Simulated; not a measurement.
Reactions of ClH₇N₂Si₂ (`N[SiH2]N[SiH2]Cl`).

Isolated molecules relaxed with PBE0-D4/def2-TZVP; ΔE leaves out vibrations. CBS: MP2 limit from def2 TZ/QZ plus the TZ coupled-cluster correction, frozen cores. This one scheme is used for every species. Double bonds are as drawn, so ΔE can hold a change between cis and trans. Functionals use def2-TZVPP. Elements past krypton have def2 core potentials. For Te outer-core shells are correlated without core-valence functions, which leaves a few kJ/mol of doubt a bond. Each species was taken in one conformer, which may not be the lowest.

```tsv
reaction	CCSD/CBS(def2) (kJ/mol)	ωB97M-V (kJ/mol)
`N[SiH2]N[SiH2]Cl` + `CN[SiH3]` → `CN([SiH3])[SiH2]Cl` + `N[SiH2]N`	0	1
`N[SiH2]N[SiH2]Cl` + `O[Si](Cl)(Cl)Cl` → `N[SiH2]N[SiH2]O` + silicon tetrachloride	23	22
`N[SiH2]N[SiH2]Cl` + `NBO` → `NBO[SiH2]Cl` + `N[SiH2]N`	-32	-29
`N[SiH2]N[SiH2]Cl` + `[SiH3]/C=C\S` → `[SiH3][SiH2]N[SiH2]Cl` + `N/C=C\S`	108	103
`N[SiH2]N[SiH2]Cl` + `CC(C)CN` → `CC(C)[SiH2]Cl` + `NCN[SiH2]N`	107	102
`N[SiH2]N[SiH2]Cl` + `N[SiH2]F` → `F[SiH2]N[SiH2]Cl` + `N[SiH2]N`	7	8
`N[SiH2]N[SiH2]Cl` + `C[SiH2]NCO` → `C[SiH2]N[SiH2]Cl` + `N[SiH2]NCO`	-1	-1
`N[SiH2]N[SiH2]Cl` + `CN[SiH2]O` → `CN([SiH2]O)[SiH2]Cl` + `N[SiH2]N`	9	7
`N[SiH2]N[SiH2]Cl` + `[SiH3][TeH]` → `N[SiH2][TeH]` + `[SiH3]N[SiH2]Cl`	14	14
`N[SiH2]N[SiH2]Cl` + `CNC(C)C` → `CC(C)N(C)[SiH2]Cl` + `N[SiH2]N`	9	7
```

Give the CCSD(T)/CBS values in the same order. (Best estimate.)

The program gave: -1, 21, -30, 106, 106, 8, -1, 7, 13, 7 kJ/mol.

Largest T1 diagnostic: 0.013, for `[SiH3]/C=C\S`.

Wall times of runs on species here (5 to 19 atoms): PBE0-D4/def2-TZVPP single point (27 runs), 1.7 to 8 s each on 2 to 4 threads, plus one NVIDIA H100 GPU for 2 of the runs; PBE0-D4/def2-TZVP vibrational analysis (20 runs), 43 s to 6.3 min each on 2 to 4 threads. They ran on various AMD EPYC, Arm Neoverse and Intel Xeon processors (where recorded). Some hosts and some GPUs were shared with other jobs. The program was a development build.
